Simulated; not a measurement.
Isolated molecules relaxed with PBE0-D4/def2-TZVP; ΔE leaves out vibrations. CCSD(T)/CBS is the MP2 limit (def2-TZVPP, def2-QZVPP) plus CCSD(T) − MP2 in def2-TZVPP, frozen cores. Double bonds are as drawn, so ΔE can hold a change between cis and trans. DFT in def2-TZVPP. B3LYP here is the variant with VWN-RPA as its local correlation; programs differ in this. One conformer a species, not always the lowest.

Consider the formal exchange of groups at the Si–O bond: `CO[Si](O)(Cl)Cl` + `O[SiH2]/C=C/Cl` → `O[SiH2][Si](O)(Cl)Cl` + `CO/C=C/Cl`.

`CO[Si](O)(Cl)Cl`:

Z-matrix (Å, degrees):
```
C
O 1 1.414
H 1 1.090 2 107.7
H 1 1.094 2 111.0 3 119.4
H 1 1.094 2 110.8 3 -119.2
Si 2 1.613 1 126.2 3 -177.9
Cl 6 2.044 2 108.9 1 56.2
O 6 1.615 2 109.9 1 178.5
Cl 6 2.028 2 111.5 1 -63.2
H 8 0.959 6 117.9 2 -58.8
```

`O[SiH2]/C=C/Cl`:

Z-matrix (Å, degrees):
```
Si
C 1 1.856
O 1 1.648 2 110.8
H 1 1.483 2 110.5 3 117.7
H 1 1.490 2 108.7 3 -122.3
C 2 1.325 1 120.8 3 -6.5
H 2 1.088 1 120.4 3 173.6
H 3 0.958 1 117.6 2 -83.3
Cl 6 1.724 2 124.2 1 179.9
H 6 1.084 2 123.5 1 -0.4
```

`O[SiH2][Si](O)(Cl)Cl`:

```xyz
10

O     0.059   -1.865   -1.305
Si    0.435   -1.298    0.195
Si   -0.375    0.880    0.476
O     0.121    1.742   -0.819
Cl   -2.425    0.957    0.602
Cl    0.343    1.715    2.212
H     0.305   -1.323   -2.057
H    -0.209   -2.206    1.171
H     1.904   -1.258    0.436
H    -0.158    2.656   -0.912
```

`CO/C=C/Cl`:

Cartesian coordinates in Å:
```
C 0.089 1.452 -0.857
O -0.529 0.624 0.105
C -0.040 -0.629 0.168
C -0.253 -1.401 1.226
Cl 0.296 -3.028 1.274
H -0.471 2.385 -0.878
H 1.130 1.661 -0.589
H 0.058 0.991 -1.851
H 0.513 -0.988 -0.698
H -0.793 -1.067 2.101
```

```
         level  ΔE (kJ/mol)  difference from CCSD(T)/CBS
      B3LYP-D4        185.0                        -14.2
       ωB97X-V        186.1                        -13.1
       ωB97M-V        196.9                         -2.3
           PBE        159.9                        -39.3
        r2SCAN        188.3                        -10.9
         B3LYP        181.7                        -17.5
 HF/def2-TZVPP        207.5                          8.3
MP2/def2-QZVPP        210.8                         11.6
  HF/CBS(def2)        209.5                         10.3
CCSD/CBS(def2)        201.8                          2.6
   CCSD(T)/CBS        199.2                            0
```

Largest T1 diagnostic among the species: 0.012.

The D4 term adds +3.3 kJ/mol with B3LYP and +1.5 kJ/mol with PBE0; it sums over pairs of atoms, weighted by their polarisabilities, and B3LYP, whose exchange is more repulsive, gets the larger term. From PBE to PBE0 (25 % exact exchange), in def2-TZVPP and without D4, ΔE moves by +13.7 kJ/mol.

CCSD(T)/CBS has its own doubt, a few kJ/mol and more with outer-core shells, so smaller differences from it don't rank the levels.

Wall times of runs on species here (10 atoms): PBE0-D4/def2-TZVPP single point (4 runs), 1.7 to 3.1 s each on 2 to 4 threads, plus one NVIDIA H100 GPU for 2 of the runs; B3LYP-D4/def2-TZVPP single point (4 runs), 2.1 to 4.8 s each on 2 to 4 threads, plus one NVIDIA H100 GPU for 2 of the runs; wB97X-V/def2-TZVPP single point (4 runs), 2.1 to 7.5 s each on 2 to 4 threads, plus one NVIDIA H100 GPU for 2 of the runs; MP2/def2-QZVPP single point (4 runs), 2.8 to 21 s each on 2 to 4 threads, plus one NVIDIA H100 GPU for 2 of the runs; CCSD(T)/def2-TZVPP single point (4 runs), 3.3 s to 2.3 min each on 2 to 4 threads, plus one NVIDIA H100 GPU for 2 of the runs; PBE0-D4/def2-TZVP relaxation (4 runs), 20 to 57 s each on 2 to 4 threads, plus one NVIDIA H100 GPU for 2 of the runs. They ran on various AMD EPYC, Arm Neoverse and Intel Xeon processors. The hosts and some GPUs were shared, and the program was a development build.
